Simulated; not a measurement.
Gas-phase electronic energies from the program, PBE0-D4/def2-TZVP geometries. CCSD(T)/CBS is the MP2 limit (def2-TZVPP, def2-QZVPP) plus CCSD(T) − MP2 in def2-TZVPP, frozen cores. This one scheme is used for every species. Functionals use def2-TZVPP. B3LYP here is the variant with VWN-RPA as its local correlation; programs differ in this. Scalar relativity is left out up to krypton. One conformer a species, not always the lowest.

Reaction (ligand exchange at a Zn–C bond): `[OH][Zn][CH2]Cl` + CH₃SH → `C[S][Zn][OH]` + `CCl`

| level | ΔE (kcal/mol) | difference from CCSD(T)/CBS |
| --- | --- | --- |
| PBE0-D4 | -23.7 | 0.1 |
| r2SCAN | -23.6 | 0.2 |
| B3LYP | -23.2 | 0.6 |
| HF/def2-TZVPP | -26.7 | -2.9 |
| MP2/def2-TZVPP | -22.8 | 1.0 |
| SCS-MP2/def2-TZVPP | -22.8 | 1.0 |
| CCSD/def2-TZVPP | -22.7 | 1.1 |
| CCSD(T)/def2-TZVPP | -22.4 | 1.4 |
| MP2/def2-QZVPP | -23.7 | 0.1 |
| HF/CBS(def2) | -27.1 | -3.3 |
| CCSD(T)/CBS | -23.8 | 0 |

Largest T1 diagnostic among the species: 0.015.

From PBE to PBE0 (25 % exact exchange), in def2-TZVPP and without D4, ΔE moves by −1.1 kcal/mol. In def2-TZVPP, CCSD(T) changes the Hartree–Fock value by +4.3 kcal/mol (the triples alone add +0.3 kcal/mol) and MP2 changes it by +3.9 kcal/mol.

CCSD(T)/CBS has its own doubt, a few kJ/mol, so smaller differences from it don't rank the levels.

Wall times of runs on species here (5 to 8 atoms): PBE0-D4/def2-TZVPP single point (4 runs), 0.35 to 4.4 s each; PBE0-D4/def2-TZVP relaxation (4 runs), 2.7 s to 4.5 min each. They ran on 2 to 4 threads of various Arm Neoverse and Intel Xeon processors (where recorded). Some hosts were shared with other jobs. The program was a development build.
